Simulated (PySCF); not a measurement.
A GIAO shielding run with PySCF (density fitting, non-relativistic, gas phase) on `CCC(=O)NCC(F)(F)F`, C5H8F3NO:

```
{"job": {"kind": "nmr", "xc": "PBE", "basis": "pcSseg-1", "pop": false}, "charge": 0, "multiplicity": 1}
C     -2.933359     0.419581     0.311518
C     -1.797703    -0.247791    -0.437945
C     -0.510359    -0.278493     0.362775
O     -0.462168    -0.066620     1.555629
N      0.603737    -0.607140    -0.365244
C      1.907394    -0.594123     0.219418
C      2.735878     0.567102    -0.283852
F      3.961988     0.538944     0.237363
F      2.184170     1.741416     0.012402
F      2.861583     0.511961    -1.620098
H     -3.865888     0.376482    -0.269074
H     -3.096362    -0.073067     1.279821
H     -2.703465     1.474675     0.519379
H     -2.052450    -1.295213    -0.679957
H     -1.609302     0.246846    -1.406310
H      0.528382    -0.696323    -1.370088
H      1.782794    -0.494015     1.306908
H      2.468690    -1.518736     0.008693
```

Hardware: 1 thread of an Arm Neoverse V1, shared host.

Question: How large is the calculation?

Answer: 80 electrons, 210 basis functions and 1083 auxiliary functions.

Question: How long does it take?

Answer: 50 s of wall time, with 16 SCF cycles. Times on a shared host scatter by some tens of per cent.

Question: And these other runs on the same molecule and hardware: GIAO shielding at PBE0/pcSseg-1?

Answer: PBE0/pcSseg-1: 210 functions, 38 s.
